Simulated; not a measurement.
`[SiH3]CBS` + `C=N` → `C=NBC[SiH3]` + H₂S  (ligand exchange at a B–S bond)

Isolated molecules relaxed with PBE0-D4/def2-TZVP; ΔE leaves out vibrations. CBS: MP2 limit from def2 TZ/QZ plus the TZ coupled-cluster correction, frozen cores. This one scheme is used for every species. Functionals use def2-TZVPP. B3LYP here is the variant with VWN-RPA as its local correlation; programs differ in this. One conformer a species, not always the lowest.

`[SiH3]CBS`:

Z-matrix (Å, degrees):
```
Si
C 1 1.887
H 1 1.486 2 109.9
H 1 1.487 2 109.9 3 119.7
H 1 1.486 2 110.8 3 -120.2
B 2 1.547 1 109.1 3 66.7
H 2 1.094 1 106.4 3 -56.8
H 2 1.095 1 105.9 3 -172.8
S 6 1.782 2 125.0 1 -91.1
H 6 1.196 2 121.7 1 85.2
H 9 1.346 6 99.1 2 -2.9
```

`C=N`:

```xyz
5

C     0.286    0.206   -0.168
N    -0.537   -0.018    0.761
H     0.396   -0.408   -1.070
H     0.948    1.070   -0.088
H    -1.092   -0.851    0.564
```

`C=NBC[SiH3]`:

Cartesian coordinates in Å:
```
C -2.526 0.987 -0.178
N -1.565 0.385 0.321
B -0.509 -0.283 0.861
C 0.971 0.195 0.646
Si 1.766 -0.750 -0.766
H -3.059 1.772 0.370
H -2.886 0.759 -1.187
H -0.766 -1.281 1.476
H 1.571 -0.002 1.540
H 1.039 1.261 0.411
H 1.062 -0.460 -2.045
H 3.196 -0.367 -0.928
H 1.704 -2.217 -0.524
```

H₂S:

```xyz
3

S    -0.084   -0.514   -0.336
H     0.276    0.743   -0.635
H    -0.193   -0.229    0.970
```

Q: Is it downhill or uphill in electronic energy at CCSD(T)/CBS, and by how much? (An estimate is asked.)

A: the program gave: Downhill: ΔE = -2.2 kcal/mol.

Q: What do these levels give: BLYP-D4, r2SCAN-D4, CAM-B3LYP-D4, B2PLYP, B3LYP, r2SCANh, BHLYP, HF/def2-SVP, CCSD(T)/def2-SVP, HF/def2-TZVPP, CCSD/def2-TZVPP, SCS-MP2/def2-QZVPP? (An estimate is asked.)

A: The calculation gave: BLYP-D4 -5.9, r2SCAN-D4 -4.4, CAM-B3LYP-D4 -5.4, B2PLYP -4.0, B3LYP -5.7, r2SCANh -4.1, BHLYP -4.5, HF/def2-SVP -4.2, CCSD(T)/def2-SVP -3.9, HF/def2-TZVPP -2.2, CCSD/def2-TZVPP -2.2, SCS-MP2/def2-QZVPP -2.1 kcal/mol.

Largest T1 diagnostic among the species: 0.014.

At CCSD(T), def2-SVP lies −1.7 kcal/mol from the extrapolated value and def2-TZVPP +0.2 kcal/mol. From BLYP to BHLYP (50 % exact exchange), in def2-TZVPP and without D4, ΔE moves by +2.1 kcal/mol.

Wall-clock times of runs on species here (3 to 13 atoms): BLYP-D4/def2-TZVPP single point (4 runs), 0.2 to 3.4 s each on 2 to 4 threads; CAM-B3LYP-D4/def2-TZVPP single point (4 runs), 0.25 to 6 s each on 2 to 4 threads; B3LYP-D4/def2-TZVPP single point (4 runs), 0.25 to 8 s each on 2 to 4 threads; CCSD(T)/def2-QZVPP single point (2 runs), 8 to 21 s each on 2 threads; MP2/def2-QZVPP single point (2 runs), 24 to 34 s each on 2 to 4 threads; PBE0-D4/def2-TZVP vibrational analysis (4 runs), 2.9 s to 3.5 min each on 2 to 4 threads. The processor was Arm Neoverse V1 (where recorded). Some hosts were shared, so the times are rough. The program was a development build.
